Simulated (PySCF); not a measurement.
Field gradients from PBE0/pcSseg-1 densities (PySCF, non-relativistic) at GFN2-xTB geometries, isolated species, one conformer each; χzz is the principal value of largest magnitude, with Q(14N) = 0.02044 b, Q(35Cl) = −0.0817 b, Q(33S) = −0.0678 b. GFN2-xTB bond lengths can be off by several hundredths of an ångström, more for odd bonds, and the gradients follow them. With so small a basis the couplings can be 20 % off.

Task: Rank these 14N sites by the size of the quadrupole coupling, smallest first.
A. The nitrile nitrogen of `N#Cc1ccc(S(=O)(=O)Cl)s1`
B. N6 (nitrogen bridging silicon atoms) in `[CH3:1][Si:2]1([CH3:3])[NH:4][SiH2:5][NH:6][Si@H:7]([OH:8])[NH:9]1`
C. N5 (pyridine-type nitrogen) in `[CH2:1]=[CH:2][c:3]1[n:4][n:5][cH:6][s:7]1`
D. N6 (nitrogen bonded to 2 Si) in `[N:1]#[C:2][SiH2:3][NH:4][SiH2:5][N-:6][SiH3:7]`

Result: D (1.662 MHz), B (3.425 MHz), A (4.782 MHz), C (5.503 MHz).

Task: These 35Cl couplings (χzz in MHz, η) are listed in rising order: (-82.45, 0.03); (-73.23, 0.09); (-68.96, 0.06). Assign them to: the chlorine of a CCl3 group of `CC/C=C\C(Cl)(Cl)Cl`; the chlorine bonded to S of `Cc1cc(F)ccc1S(=O)(=O)Cl`; the vinyl chlorine of `[SiH3]OC1=CC=C(Cl)[SiH2]1`.

Result: -82.45 MHz, η 0.03: the chlorine of a CCl3 group of `CC/C=C\C(Cl)(Cl)Cl`; -73.23 MHz, η 0.09: the vinyl chlorine of `[SiH3]OC1=CC=C(Cl)[SiH2]1`; -68.96 MHz, η 0.06: the chlorine bonded to S of `Cc1cc(F)ccc1S(=O)(=O)Cl`.

Task: Rank these 33S sites by the size of the quadrupole coupling, smallest first.
A. The sulfonyl sulfur of `Cc1cc(F)ccc1S(=O)(=O)Cl`
B. The sulfonyl sulfur of `Cc1ccc(S(=O)(=O)Cl)c(F)c1`
C. S11 (thiophene-type sulfur) in `[N:1]#[C:2][c:3]1[cH:4][cH:5][c:6]([S:7](=[O:8])(=[O:9])[Cl:10])[s:11]1`
D. The thiophene-type sulfur of `C=Cc1nncs1`

Result: B (13.21 MHz), A (14.36 MHz), D (23.85 MHz), C (31.18 MHz).

All sites together:

```
nucleus                                                                                                        site  Vzz (au)     η  χzz (MHz)
    14N  N6 (nitrogen bridging silicon atoms) in [CH3:1][Si:2]1([CH3:3])[NH:4][SiH2:5][NH:6][Si@H:7]([OH:8])[NH:9]1    -0.713  0.54     -3.425
    14N                                   N5 (pyridine-type nitrogen) in [CH2:1]=[CH:2][c:3]1[n:4][n:5][cH:6][s:7]1    -1.146  0.07     -5.503
    14N                                                             the nitrile nitrogen of N#Cc1ccc(S(=O)(=O)Cl)s1    -0.996  0.17     -4.782
    14N                             N6 (nitrogen bonded to 2 Si) in [N:1]#[C:2][SiH2:3][NH:4][SiH2:5][N-:6][SiH3:7]     0.346  0.85      1.662
   35Cl                                                          the chlorine of a CCl3 group of CC/C=C\C(Cl)(Cl)Cl     4.295  0.03     -82.45
   35Cl                                                         the chlorine bonded to S of Cc1cc(F)ccc1S(=O)(=O)Cl     3.592  0.06     -68.96
   35Cl                                                             the vinyl chlorine of [SiH3]OC1=CC=C(Cl)[SiH2]1     3.815  0.09     -73.23
    33S      S11 (thiophene-type sulfur) in [N:1]#[C:2][c:3]1[cH:4][cH:5][c:6]([S:7](=[O:8])(=[O:9])[Cl:10])[s:11]1     1.957  0.59     -31.18
    33S                                                            the sulfonyl sulfur of Cc1ccc(S(=O)(=O)Cl)c(F)c1     0.829  0.38     -13.21
    33S                                                                     the thiophene-type sulfur of C=Cc1nncs1     1.497  0.64     -23.85
    33S                                                              the sulfonyl sulfur of Cc1cc(F)ccc1S(=O)(=O)Cl     0.901  0.12     -14.36
```

Time and hardware: 8 timed runs behind this (PBE0/pcSseg-1 NMR shielding; inputs of 11 to 22 atoms) took 14 s to 2.2 min of wall time each (median 53 s), on one thread of various Arm Neoverse and Intel Xeon processors (where recorded). Some hosts were shared with other jobs.
